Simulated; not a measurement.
An input meant for Si₈Sn₂H₁₈⁺, an alloyed cluster cut from the lattice of silicon (2 Sn, side) (charge 1, doublet; scaled by 1.25).

```yaml
crystal:
  periodic: [false, false, false]
  atoms:
    - {symbol: Sn, position_ang: [-2.730514, 0.677326, 2.798406]}
    - {symbol: Si, position_ang: [-2.398239, 4.405781, -1.091136]}
    - {symbol: Si, position_ang: [0.989535, -2.712022, 2.473610]}
    - {symbol: Si, position_ang: [4.387949, -2.416641, -0.813460]}
    - {symbol: Si, position_ang: [0.781462, 0.768330, -0.830065]}
    - {symbol: Si, position_ang: [-0.795617, -1.026842, 0.870817]}
    - {symbol: Si, position_ang: [-0.975786, 2.327253, -2.591559]}
    - {symbol: Sn, position_ang: [-4.493083, 2.995427, 0.899431]}
    - {symbol: Si, position_ang: [2.601456, -0.815016, -2.500023]}
    - {symbol: Si, position_ang: [2.732180, -4.290255, 0.719961]}
    - {symbol: H, position_ang: [-4.039015, -0.631635, 3.886579]}
    - {symbol: H, position_ang: [-1.500036, 1.709685, 4.223416]}
    - {symbol: H, position_ang: [-3.266448, 5.594282, -2.248273]}
    - {symbol: H, position_ang: [-1.155417, 5.373208, -0.079775]}
    - {symbol: H, position_ang: [-0.013088, -3.812816, 3.608938]}
    - {symbol: H, position_ang: [2.047201, -1.584816, 3.530488]}
    - {symbol: H, position_ang: [5.658496, -3.323214, -1.846990]}
    - {symbol: H, position_ang: [5.286125, -1.282952, 0.375079]}
    - {symbol: H, position_ang: [1.775025, 1.921556, 0.263776]}
    - {symbol: H, position_ang: [-1.833809, -2.109362, -0.253995]}
    - {symbol: H, position_ang: [-2.214075, 1.150058, -3.358090]}
    - {symbol: H, position_ang: [0.038478, 3.084414, -3.972325]}
    - {symbol: H, position_ang: [-5.985803, 1.974274, -0.256540]}
    - {symbol: H, position_ang: [-5.485980, 4.438639, 2.140681]}
    - {symbol: H, position_ang: [1.559967, -1.966535, -3.547270]}
    - {symbol: H, position_ang: [3.567815, 0.309194, -3.643916]}
    - {symbol: H, position_ang: [1.671796, -5.278388, -0.465029]}
    - {symbol: H, position_ang: [3.789439, -5.478933, 1.707252]}
basis:
  gaussian: {orbitals: def2-SVPD, nuclear_model: gaussian}
total_charge: 1
magnetization: {spin_polarized: true, initial_magnetization: 1}
hamiltonian: {xc: {name: B3LYP-D3}}
scf: {omitted_lower_state_checks: [starts]}
output: {forces: true}
```

```sh
$ dft run in.yaml --threads 4 --pin off --events-out ev --progress --plain --max-ram 6963MiB
```

Output, abridged:

```
Error: YAML parse error: error: line 36 column 19: hamiltonian.xc: no functional is named "B3LYP-D3"; the names, which are not case-sensitive, are SVWN5, SPW92, PBE, PBE0, PBEsol, revPBE, revPBE0, RPBE, rPW86-PBE, HSE06, wPBEh, LC-wPBE, HISS, HF, BLYP, B3LYP, B3LYP5, BHLYP, CAM-B3LYP, r2SCAN, r2SCANh, r2SCAN0, r2SCAN50, B97, wB97, wB97X, wB97X-V, B97M-V, wB97M-V, B2PLYP, B2GP-PLYP, PBE0-DH, PBE-QIDH
34 | total_charge: 1
35 | magnetization: {spin_polarized: true, initial_magnetization: 1}
36 | hamiltonian: {xc: {name: B3LYP-D3}}
37 | scf: {omitted_lower_state_checks: [starts]}
38 | output: {forces: true}
```

Q: What is wrong with this run?

A: The method's name isn't one that the program takes here. The program refused the input.

Run time: the run behind this (28 atoms in its input) lasted 0.05 s of wall time on 4 threads of Arm Neoverse V2. The host was shared, and the program was a development build.
